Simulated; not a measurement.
Consider the ligand exchange at the Si–S bond: `C[O][AlH][S][SiH3]` + `B[SiH2]N` → `B[SiH2]N[SiH3]` + `C[O][AlH][SH]`.

Computed with an electronic-structure code on PBE0-D4/def2-TZVP structures; ΔE is electronic, products minus reactants. CCSD(T)/CBS is the MP2 limit (def2-TZVPP, def2-QZVPP) plus CCSD(T) − MP2 in def2-TZVPP, frozen cores. DFT in def2-TZVPP. One conformer a species, not always the lowest.

```json
{"level": "PBE-D4", "ΔE (kJ/mol)": "13.4"}
{"level": "B2PLYP", "ΔE (kJ/mol)": "2.8"}
```

**Question.** What does CCSD(T)/CBS give? (An estimate is asked.)

**Answer.** The program gave: +6.2 kJ/mol. The listed levels differ from it by 7.2, -3.4 kJ/mol.

Largest T1 diagnostic among the species: 0.012.

The D4 term adds +3.4 kJ/mol with B3LYP and +2.0 kJ/mol with PBE0; it sums over pairs of atoms, weighted by their polarisabilities, and B3LYP, whose exchange is more repulsive, gets the larger term. In def2-TZVPP, CCSD(T) changes the Hartree–Fock value by +5.0 kJ/mol (the triples alone add +1.6 kJ/mol) and MP2 changes it by +8.2 kJ/mol.

B3LYP here is the variant with VWN-RPA as its local correlation; programs differ in this.

CCSD(T)/CBS has its own doubt, a few kJ/mol and more with outer-core shells, so smaller differences from it don't rank the levels.

Wall-clock times of runs on species here (9 to 12 atoms): PBE-D4/def2-TZVPP single point (4 runs), 1.4 to 3.3 s each; PBE0-D4/def2-TZVP vibrational analysis (3 runs), 54 s to 2.2 min each. They ran on 2 to 4 threads of Arm Neoverse V1 (where recorded). Some hosts were shared, and the program was a development build.
